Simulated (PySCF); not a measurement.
## How methods differ on the excitation energy of Po⁺

Po⁺ [Xe] 4f14 5d10 6s2 6p3 (4S) → Po⁺ [Xe] 4f14 5d10 6s1 6p3 6d1 (6D), as a difference of total energies. All numbers are calculated (PySCF 2.14, a scalar-relativistic core potential, in aug-cc-pwCVTZ-PP with ECP60MDF (8s7p6d4f1g, 96 functions)). Correlated levels: valence: 5s2 5p6 5d10 frozen; valence and next inner shell: nothing frozen outside the core potential. The calculations carry no spin-orbit coupling.

```csv
method,excitation energy (eV)
UHF,17.952
LDA,20.804
PBE,20.290
PBE0,19.994
r2SCAN,20.011
TPSS,20.180
PW91,20.339
BHandHLYP,20.126
M06-L,20.372
MP2 (valence),18.894
SCS-MP2 (valence),19.220
MP2 (valence and next inner shell),20.437
SCS-MP2 (valence and next inner shell),20.457
```

Problem. How much does correlation contribute at MP2 (valence and next inner shell)?

Solution. 20.437 − (17.952) = 2.485 eV, measured against UHF.

Spin-orbit coupling is strong in these open shells (close to jj coupling). The scalar numbers leave it out and a first-order estimate fails, so it can dominate the gap to the real levels.

The upper state lies above the first ionisation limit.

The promoted electron is Rydberg-like, and one or two diffuse shells describe it only roughly, which tends to raise the upper state.
